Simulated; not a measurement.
`OC(Cl)I` + H₂O → `OC(O)Cl` + HI at 500 K and 1 bar (formal hydrolysis of a C–I bond).

Program: an electronic-structure code. Geometries: PBE0-D4/def2-TZVP. ΔE: electronic, gas phase. CCSD(T)/CBS is the MP2 limit (def2-TZVPP, def2-QZVPP) plus CCSD(T) − MP2 in def2-TZVPP, frozen cores. This one scheme is used for every species. Elements past krypton have def2 core potentials. For I outer-core shells are correlated without core-valence functions, which leaves a few kJ/mol of doubt a bond. Each species was taken in one conformer, which may not be the lowest.

```json
{"species": "`OC(Cl)I`", "CCSD(T)/CBS energy (Eh)": "-871.63413", "H − E (kJ/mol)": "118.5", "S (J/(mol·K))": "360.0"}
{"species": "H₂O", "CCSD(T)/CBS energy (Eh)": "-76.37941", "H − E (kJ/mol)": "73.2", "S (J/(mol·K))": "206.3"}
{"species": "`OC(O)Cl`", "CCSD(T)/CBS energy (Eh)": "-649.97660", "H − E (kJ/mol)": "157.4", "S (J/(mol·K))": "334.6"}
{"species": "HI", "CCSD(T)/CBS energy (Eh)": "-298.03592", "H − E (kJ/mol)": "28.6", "S (J/(mol·K))": "221.6"}
```

H − E and S are ideal-gas, rigid-rotor, harmonic terms from PBE0-D4/def2-TZVP, for one conformer and one mirror image of each species. 1 Eh = 2625.50 kJ/mol, R = 8.31446 J/(mol·K).

Question: By hand: ΔE, ΔH, ΔS and ΔG.

Answer: ΔE = (-649.97660) + (-298.03592) − (-871.63413) − (-76.37941) = 0.00102 Eh = 2.7 kJ/mol. Δ(H − E) = 157.4 + 28.6 − 118.5 − 73.2 = -5.7, so ΔH = -3.0 kJ/mol. ΔS = 334.6 + 221.6 − 360.0 − 206.3 = -10.1 J/(mol·K). ΔG = -3.0 − 500 × (-10.1)/1000 = 2.0 kJ/mol.

Question: By hand: the equilibrium constant, and the temperature at which ΔG would vanish if ΔH and ΔS stayed fixed.

Answer: log₁₀ K = −ΔG/(RT ln 10) = -0.2. ΔG = 0 at ΔH/ΔS = 297 K, though so small a ΔH makes that figure unsure.

TΔS isn't small against ΔH here. The sign of ΔG lies within the doubt. A doubt of 5 kJ/mol in ΔE shifts log₁₀ K by 0.5 here. Other conformers and mirror images would add mixing entropy, several J/(mol·K) or more a flexible species. These are equilibria of isolated gas molecules and say nothing of rates. Largest T1 diagnostic: 0.011 (customary marks: 0.02 for closed shells, 0.045 for open ones).

Wall-clock times of runs on species here (2 to 7 atoms): PBE0-D4/def2-TZVPP single point (4 runs), 0.2 to 3.7 s each; CCSD(T)/def2-QZVPP single point (2 runs), 1.4 to 2.6 s each; PBE0-D4/def2-TZVP relaxation (4 runs), 0.8 to 36 s each; MP2/def2-QZVPP single point (2 runs), 12 to 17 s each; CCSD(T)/def2-TZVPP single point (4 runs), 0.3 s to 1.9 min each; PBE0-D4/def2-TZVP vibrational analysis (4 runs), 0.8 s to 2 min each. They ran on 2 threads of Arm Neoverse V1 or Arm Neoverse V2 (where recorded). Some hosts were shared, and the program was a development build.
